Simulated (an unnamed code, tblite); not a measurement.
Spin states of BeC4, each relaxed with PBE0-D4/def2-TZVP in the unnamed code. Electronic energies in the gas phase.

The xTB rows come from tblite. Correlated methods freeze 4 core orbitals. The structure comes from a short search, and lower isomers may exist.

Singlet geometry (C2v within 0.1 Å):

Cartesian coordinates in Å:
```
Be -0.336 0.851 0.136
C -1.558 -0.410 0.120
C 0.896 -0.351 -0.138
C 1.409 0.789 -0.060
C -0.411 -0.879 -0.058
```

Triplet geometry (Cs within 0.1 Å):

| atom | x (Å) | y (Å) | z (Å) |
| --- | --- | --- | --- |
| Be1 | -0.098 | -0.156 | -0.973 |
| C2 | -0.159 | 1.604 | -0.407 |
| C3 | 0.204 | -0.557 | 0.738 |
| C4 | -0.147 | -1.653 | 0.115 |
| C5 | 0.199 | 0.761 | 0.527 |

Quintet geometry (Cs within 0.1 Å):

```tsv
atom	x (Å)	y (Å)	z (Å)
Be1	-0.8075	0.7712	0.2967
C2	0.8264	1.1055	0.4188
C3	0.0383	-0.8550	-0.3259
C4	-1.2632	-0.7404	-0.2779
C5	1.2060	-0.2814	-0.1117
```

⟨S²⟩: triplet 2.04 at PBE0-D4/def2-TZVP (pure 2.00), quintet 6.09 at PBE0-D4/def2-TZVP (pure 6.00).

Run but left out: HF/STO-3G (singlet: restricted singlet, unstable in another Hartree–Fock run and untested here); HF/def2-TZVP, HF/def2-TZVPP (singlet: restricted singlet, unstable towards broken spin symmetry); MP2/def2-TZVP, MP2/def2-TZVPP (triplet: ⟨S²⟩ 2.33, where a pure state has 2.00); B2PLYP/def2-TZVP, MP2/def2-TZVP, MP2/def2-TZVPP (quintet: ⟨S²⟩ 6.17 to 6.47, where a pure state has 6.00).

Only these spin states were relaxed. The quintet has other bonds than the singlet, so the gap mixes isomer and spin.

```tsv
level	triplet − singlet (kcal/mol)	quintet − singlet (kcal/mol)	lowest of these
GFN2-xTB	32.1	86.9	singlet
PBE-D4/def2-TZVP	40.4	84.4	singlet
r2SCAN-D4/def2-TZVP	37.1	75.5	singlet
RPA@PBE/def2-TZVP	43.8	88.3	singlet
```

Estimate the rows for GFN1-xTB, BHLYP-D4/def2-TZVP, CAM-B3LYP-D4/def2-TZVP, CCSD/def2-TZVPP.


```csv
level,triplet − singlet (kcal/mol),quintet − singlet (kcal/mol),lowest of these,remarks
GFN1-xTB,40.7,101.5,singlet,–
BHLYP-D4/def2-TZVP,40.8,75.6,singlet,spin-contaminated (⟨S²⟩ 6.14) (quintet)
CAM-B3LYP-D4/def2-TZVP,44.2,83.3,singlet,–
CCSD/def2-TZVPP,49.2,83.8,singlet,"large T1 (0.024) (singlet), large T1 (0.049) (quintet), large T1 (0.052) (triplet), restricted SCF unstable (singlet), spin-contaminated (⟨S²⟩ 2.33) (triplet), spin-contaminated (⟨S²⟩ 6.47) (quintet)"
```

The xTB methods have no spin-polarisation term.

Cost (inputs of 5 atoms): wall time on Arm Neoverse V1. For example: PBE-D4/def2-TZVP single point in the unnamed code (3 runs), 0.8 to 1.9 s each on 4 threads; BHLYP-D4/def2-TZVP single point in the unnamed code (3 runs), 1.1 to 4.7 s each on 4 threads; CAM-B3LYP-D4/def2-TZVP single point in the unnamed code (3 runs), 1.1 to 6 s each on 4 threads; r2SCAN-D4/def2-TZVP single point in the unnamed code (3 runs), 1.7 to 4 s each on 4 threads; PBE0-D4/def2-TZVP relaxation in the unnamed code (3 runs), 5.5 to 51 s each on 4 threads. The hosts were shared, so the times are rough. The unnamed code was a development build.
